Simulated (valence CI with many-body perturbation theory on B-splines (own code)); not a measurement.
## E1 line list for Ra VII

Calculated by valence CI with perturbative core correlation (CI+MBPT): four valence electrons over a frozen Dirac-Fock core [Xe] 4f14 5d10, radial functions for each j: 11 s, 11 p, 10 d, 8 f, 5 g, 2 h, with the one-electron correlation potential Σ1, the two-electron term Σ2, the three-electron term Σ3, Breit, model QED; selected CI, second order for the rest, scaled by the run's own slope (own B-spline code, finite nucleus).

Against measured spectra of neutral and singly charged lanthanides and actinides this method errs by a few hundred cm⁻¹ within a configuration and by up to about 5,000 between configurations. No measured levels were compared; by estimate levels hold to about 250 cm⁻¹ or 0.2 % of their energy and the worst to 1 %, as in measured heavy ions of charge 2 to 7; those with d or f electrons hold less well. The list stops below the first excitations out of the core.

Lines 51 to 100 of 474 in falling wavelength, among levels below 368340 cm⁻¹, chosen from the strongest by gf and those to the six lowest levels. Wavelengths and rates use the calculated energies, so an error of 500 cm⁻¹ moves a line at 5512 Å by 2.8 % and its rate by three times that or more. Electric multipoles are in the length gauge, E1 and E2 with the static RPA response of the core. Weak lines are less certain than strong ones. Lines between different terms over intervals too small for the method are left out, as are lines whose strength nearly cancels. The highest levels of a list are the least certain.

Levels are named by their leading jj configuration (3d3/2^4 stands for four electrons in 3d with j = 3/2), which in mixed levels can hold well under half, so a name can repeat and another be missing. Letters in brackets count levels of one name in rising energy.

```
λ vac (Å)                       Upper                       Lower   A (s⁻¹)  S (a.u.)
     5512      (5f7/2 6s^2 6p3/2) J=2  (6s 6p1/2 6p3/2^2) J=1 [a]  4.18e+04  1.73e-02
     5427      (6s 6p1/2^2 6d3/2) J=2            (6s 6p3/2^3) J=1  8.04e+02  3.17e-04
     5127  (6s 6p1/2 6p3/2^2) J=2 [a]      (5f7/2 6s^2 6p1/2) J=3  2.77e+06  9.22e-01
     5116         (6s^2 6p1/2 7s) J=1      (5f5/2 6s^2 6p3/2) J=2  5.87e+04  1.16e-02
     5107      (6s 6p1/2^2 6d3/2) J=2      (5f7/2 6s 6p1/2^2) J=3  6.31e+05  2.07e-01
     4979      (5f5/2 6s^2 6p1/2) J=3      (6s 6p1/2^2 6p3/2) J=2  1.14e+04  4.85e-03
     4798         (6s^2 6p3/2 7s) J=1      (6s^2 6p1/2 7p1/2) J=1  6.40e+04  1.05e-02
     4720      (5f5/2 6s^2 6p3/2) J=1      (6s^2 6p1/2 6d3/2) J=1  3.31e+04  5.15e-03
     4700      (6s^2 6p1/2 6d3/2) J=2      (5f5/2 6s^2 6p1/2) J=2  1.10e+06  2.81e-01
     4696      (5f5/2 6s^2 6p3/2) J=4      (6s^2 6p1/2 6d5/2) J=3  3.86e+03  1.78e-03
     4673      (5f5/2 6s^2 6p3/2) J=3      (6s 6p1/2 6p3/2^2) J=3  9.41e+01  3.32e-05
     4297      (6s^2 6p1/2 6d3/2) J=2      (5f7/2 6s^2 6p1/2) J=3  2.47e+04  4.83e-03
     4220      (6s^2 6p3/2 6d3/2) J=2      (5f7/2 6s^2 6p3/2) J=2  1.78e+05  3.31e-02
     4197      (6s^2 6p1/2 7p1/2) J=1      (6s^2 6p3/2 6d3/2) J=0  7.08e+03  7.75e-04
     4055      (5f7/2 6s^2 6p3/2) J=4      (6s 6p1/2 6p3/2^2) J=3  5.13e+05  1.52e-01
     4002      (6s^2 6p3/2 6d3/2) J=3      (5f7/2 6s^2 6p3/2) J=2  1.99e+04  4.42e-03
     3985      (6s 6p1/2^2 6d5/2) J=3         (6s^2 6p3/2 7s) J=2  2.73e+02  5.98e-05
     3940      (6s^2 6p3/2 6d3/2) J=1      (5f7/2 6s^2 6p3/2) J=2  1.89e+05  1.71e-02
     3867      (5f7/2 6s^2 6p3/2) J=2      (6s^2 6p1/2 6d5/2) J=3  3.11e+05  4.44e-02
     3829      (6s^2 6p1/2 7p1/2) J=1      (6s^2 6p3/2 6d3/2) J=1  2.65e+05  2.20e-02
     3826      (5f7/2 6s^2 6p3/2) J=2      (6s^2 6p1/2 6d5/2) J=2  1.39e+05  1.92e-02
     3824      (6s^2 6p3/2 6d5/2) J=4      (5f5/2 6s^2 6p3/2) J=4  2.86e+04  7.09e-03
     3755  (6s 6p1/2 6p3/2^2) J=2 [a]      (5f5/2 6s^2 6p1/2) J=3  2.33e+05  3.04e-02
     3680      (6s^2 6p1/2 7p3/2) J=1            (6s 6p3/2^3) J=2  7.42e+01  5.48e-06
     3675      (5f7/2 6s^2 6p1/2) J=3      (6s 6p1/2^2 6p3/2) J=2  1.34e+06  2.30e-01
     3604      (6s^2 6p3/2 6d5/2) J=2      (5f5/2 6s^2 6p3/2) J=1  1.67e+05  1.93e-02
     3597      (6s^2 6p1/2 7p1/2) J=1      (6s^2 6p3/2 6d3/2) J=2  3.40e+05  2.34e-02
     3570      (6s^2 6p1/2 7p3/2) J=2            (6s 6p3/2^3) J=2  1.12e+03  1.26e-04
     3557      (6s 6p1/2 6p3/2^2) J=3      (5f7/2 6s^2 6p1/2) J=4  1.22e+07  1.89e+00
     3529      (6s 6p1/2 6p3/2^2) J=3      (5f5/2 6s^2 6p1/2) J=2  1.07e+05  1.63e-02
     3514      (5f5/2 6s^2 6p3/2) J=3      (6s^2 6p1/2 6d3/2) J=2  7.15e+03  1.07e-03
     3496      (5f5/2 6s^2 6p3/2) J=2      (6s 6p1/2 6p3/2^2) J=3  8.28e+04  8.74e-03
     3472      (5f7/2 6s^2 6p3/2) J=3      (6s 6p1/2 6p3/2^2) J=3  6.44e+05  9.32e-02
     3424      (5f5/2 6s^2 6p1/2) J=2      (6s 6p1/2^2 6p3/2) J=2  1.85e+05  1.83e-02
     3384      (6s^2 6p3/2 6d3/2) J=3      (5f5/2 6s^2 6p3/2) J=4  4.40e+06  5.89e-01
     3363      (6s^2 6p1/2 7p3/2) J=2      (5f5/2 6s 6p1/2^2) J=3  1.06e+06  9.96e-02
     3297      (6s 6p1/2 6p3/2^2) J=3      (5f7/2 6s^2 6p1/2) J=3  3.93e+05  4.86e-02
     3290      (6s^2 6p1/2 6d3/2) J=2      (5f5/2 6s^2 6p1/2) J=3  3.75e+07  3.29e+00
     3242      (6s^2 6p3/2 6d5/2) J=2      (5f7/2 6s^2 6p3/2) J=3  2.03e+07  1.70e+00
     3240  (5f5/2 6s 6p1/2 6p3/2) J=1      (6s^2 6p1/2 7p1/2) J=0  1.39e+04  7.01e-04
     3221      (6s^2 6p3/2 6d5/2) J=2      (5f5/2 6s^2 6p3/2) J=2  1.42e+06  1.17e-01
     3208      (5f7/2 6s^2 6p3/2) J=2      (6s^2 6p1/2 6d3/2) J=1  4.95e+03  4.03e-04
     3187      (6s 6p1/2^2 6d3/2) J=1            (6s 6p3/2^3) J=2  8.05e+02  3.86e-05
     3180      (6s^2 6p1/2 7p3/2) J=1      (5f5/2 6s 6p1/2^2) J=2  2.70e+05  1.29e-02
     3179      (6s 6p1/2^2 6d5/2) J=3      (5f7/2 6s 6p1/2^2) J=3  1.48e+05  1.64e-02
     3104      (5f5/2 6s^2 6p3/2) J=3  (6s 6p1/2 6p3/2^2) J=2 [a]  2.11e+05  2.18e-02
     3101      (6s^2 6p1/2 7p3/2) J=1      (6s^2 6p3/2 6d5/2) J=1  8.68e+02  3.83e-05
     3098      (6s^2 6p1/2 7p3/2) J=2      (5f5/2 6s 6p1/2^2) J=2  1.68e+05  1.24e-02
     3037      (6s^2 6p1/2 7p3/2) J=2      (6s^2 6p3/2 6d5/2) J=3  1.54e+06  1.07e-01
     3022      (6s^2 6p1/2 7p3/2) J=2      (6s^2 6p3/2 6d5/2) J=1  1.03e+06  7.01e-02
```

Timing: the calculation behind this needed 4.3 min on one thread of Intel Xeon at 2.3 GHz. The host was shared, so the time is rough.
